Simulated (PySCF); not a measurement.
Geometry (Å), atoms numbered from 1 in this order:
```xyz
31

Ga   -0.096    0.095   -0.661
Se   -0.096   -0.017    2.019
C     1.476    1.056    2.386
C     0.723   -1.764    2.190
H     2.285    0.780    1.697
H     1.784    0.923    3.431
H     1.192    2.103    2.215
H     1.563   -1.855    1.489
H     1.057   -1.920    3.223
H    -0.048   -2.502    1.933
C     1.873    0.003   -1.034
C     2.146   -0.235   -2.520
H     2.343   -0.804   -0.443
H     2.359    0.942   -0.714
H     3.223   -0.275   -2.759
H     1.706   -1.184   -2.868
H     1.713    0.563   -3.147
C    -1.030    1.846   -0.947
C    -1.858    2.388    0.215
H    -1.686    1.705   -1.825
H    -0.282    2.597   -1.258
H    -2.385    3.326   -0.035
H    -2.624    1.669    0.547
H    -1.235    2.610    1.100
C    -1.157   -1.579   -0.947
C    -2.536   -1.587   -0.294
H    -0.569   -2.457   -0.627
H    -1.264   -1.694   -2.041
H    -3.123   -2.492   -0.528
H    -2.475   -1.528    0.807
H    -3.141   -0.722   -0.612
```

Geometry: PBE0-D3(BJ)/def2-SVP; GIAO shifts from PySCF, gas phase, non-relativistic, averaged over equivalent atoms.

At B3LYP/pcSseg-1 (pcSseg-2 on Ga) (345 basis functions):
```csv
atoms,δ (ppm)
Ga1,509.5
Se2,-19.7
C3/C4,16.4
C12/C19/C26,14.8
C11/C18/C25,6.0
H5/H6/H7/H8/H9/H10,1.83
H15/H16/H17/H22/H23/H24/H29/H30/H31,1.12
H13/H14/H20/H21/H27/H28,0.28
```

Shifts are taken against calculated references (same method and geometry level): ⁷¹Ga (σref 1798.95) vs [Ga(H2O)6]3+; Me2Se for ⁷⁷Se (σref 1680.17); ¹³C (σref 179.24), ¹H (σref 31.38) against TMS.

Estimate the result of repeating the calculation with PBE/pcSseg-1 (pcSseg-2 on Ga).

Answers


```csv
atoms,δ at PBE/pcSseg-1 (pcSseg-2 on Ga),change
Ga1,497.8,-11.7
Se2,-4.5,+15.2
C3/C4,16.6,+0.2
C12/C19/C26,14.9,+0.1
C11/C18/C25,7.1,+1.1
H5/H6/H7/H8/H9/H10,1.84,+0.01
H15/H16/H17/H22/H23/H24/H29/H30/H31,1.16,+0.04
H13/H14/H20/H21/H27/H28,0.42,+0.14
```

Scale: ⁷¹Ga (σ = 1747.17 ppm) against [Ga(H2O)6]3+; Me2Se for ⁷⁷Se (σ = 1669.66 ppm); ¹³C (σ = 180.03 ppm), ¹H (σ = 31.20 ppm) against TMS (reference shieldings calculated alike).

The largest change is at Se2 (selenium bonded to 2 C, Ga). Cost: 345 basis functions. The order of the carbon signals is the same at both levels.

Relativistic effects, spin–orbit coupling among them, are left out; they matter for Ga, Se and for the light atoms bonded to it.

Wall times with 31 atoms in the input: B3LYP/pcSseg-1 Ga:pcSseg-2 NMR shielding, 58 s; PBE/pcSseg-1 Ga:pcSseg-2 NMR shielding, 71 s. They ran on 2 threads of AMD EPYC 9R45. This isn't a like-for-like benchmark. The hosts were shared with other jobs.
